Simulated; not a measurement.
Consider the substitution at a C–B bond: `BC(O)CF` + HCl → `OC(Cl)CF` + BH₃.

Isolated molecules relaxed with PBE0-D4/def2-TZVP; ΔE leaves out vibrations. CBS: MP2 limit from def2 TZ/QZ plus the TZ coupled-cluster correction, frozen cores. This one scheme is used for every species. Functionals use def2-TZVPP. B3LYP here is the variant with VWN-RPA as its local correlation; programs differ in this. HSE06 is defined as in plane-wave codes. Each species was taken in one conformer, which may not be the lowest. Close contacts that the SMILES don't draw, and that count in the energies: O···B 1.70 Å in `BC(O)CF`.

| level | ΔE (kJ/mol) | difference from CCSD(T)/CBS |
| --- | --- | --- |
| LDA (SPW92) | 65.1 | 22.8 |
| PBE-D4 | 49.9 | 7.6 |
| BLYP-D4 | 36.0 | -6.3 |
| r2SCAN-D4 | 43.5 | 1.2 |
| B97M-V | 43.8 | 1.5 |
| PBE0-D4 | 45.7 | 3.4 |
| B3LYP-D4 | 35.2 | -7.1 |
| r2SCANh-D4 | 42.9 | 0.6 |
| r2SCAN0-D4 | 41.8 | -0.5 |
| HSE06-D4 | 45.8 | 3.5 |
| BHLYP-D4 | 29.0 | -13.3 |
| CAM-B3LYP-D4 | 39.4 | -2.9 |
| ωB97X-V | 38.4 | -3.9 |
| B2PLYP | 38.8 | -3.5 |
| PBE-QIDH | 44.6 | 2.3 |
| PBE | 50.6 | 8.3 |
| revPBE | 45.9 | 3.6 |
| BLYP | 37.8 | -4.5 |
| r2SCAN | 43.5 | 1.2 |
| PBE0 | 46.3 | 4.0 |
| B3LYP | 36.6 | -5.7 |
| r2SCAN0 | 41.9 | -0.4 |
| BHLYP | 30.2 | -12.1 |
| CAM-B3LYP | 40.0 | -2.3 |
| LC-ωPBE | 51.4 | 9.1 |
| RPA@PBE/def2-TZVPP | 42.6 | 0.3 |
| HF/def2-SVP | 14.4 | -27.9 |
| MP2/def2-SVP | 48.8 | 6.5 |
| CCSD/def2-SVP | 44.8 | 2.5 |
| CCSD(T)/def2-SVP | 47.6 | 5.3 |
| HF/def2-TZVPP | 8.3 | -34.0 |
| MP2/def2-TZVPP | 45.8 | 3.5 |
| CCSD/def2-TZVPP | 41.9 | -0.4 |
| CCSD(T)/def2-TZVPP | 44.8 | 2.5 |
| HF/def2-QZVPP | 8.3 | -34.0 |
| MP2/def2-QZVPP | 44.4 | 2.1 |
| SCS-MP2/def2-QZVPP | 38.1 | -4.2 |
| HF/CBS(def2) | 8.3 | -34.0 |
| MP2/CBS(def2) | 43.4 | 1.1 |
| CCSD/CBS(def2) | 39.4 | -2.9 |
| CCSD(T)/CBS | 42.3 | 0 |

Largest T1 diagnostic among the species: 0.012.

From PBE to PBE0 (25 % exact exchange), in def2-TZVPP and without D4, ΔE moves by −4.3 kJ/mol. At CCSD(T), def2-SVP lies +5.3 kJ/mol from the extrapolated value and def2-TZVPP +2.5 kJ/mol. In def2-TZVPP, CCSD(T) changes the Hartree–Fock value by +36.4 kJ/mol (the triples alone add +2.9 kJ/mol) and MP2 changes it by +37.5 kJ/mol.

CCSD(T)/CBS has its own doubt, a few kJ/mol and more with outer-core shells, so smaller differences from it don't rank the levels.

Wall-clock times of runs on species here (2 to 11 atoms): HSE06-D4/def2-TZVPP single point, 0.45 s on 2 threads; PBE-D4/def2-TZVPP single point (4 runs), 0.25 to 1.4 s each on 2 to 4 threads; LC-wPBE/def2-TZVPP single point (2 runs), 1.4 s each on 4 threads; r2SCAN-D4/def2-TZVPP single point (4 runs), 0.6 to 2.2 s each on 2 to 4 threads; CCSD(T)/def2-QZVPP single point (2 runs), 0.95 to 4.6 s each on 2 threads; PBE0-D4/def2-TZVP vibrational analysis (4 runs), 1.5 to 79 s each on 2 to 4 threads. They ran on Intel Xeon Platinum 8488C or Intel Xeon Platinum 8581C (where recorded). Some hosts were shared, and the program was a development build.
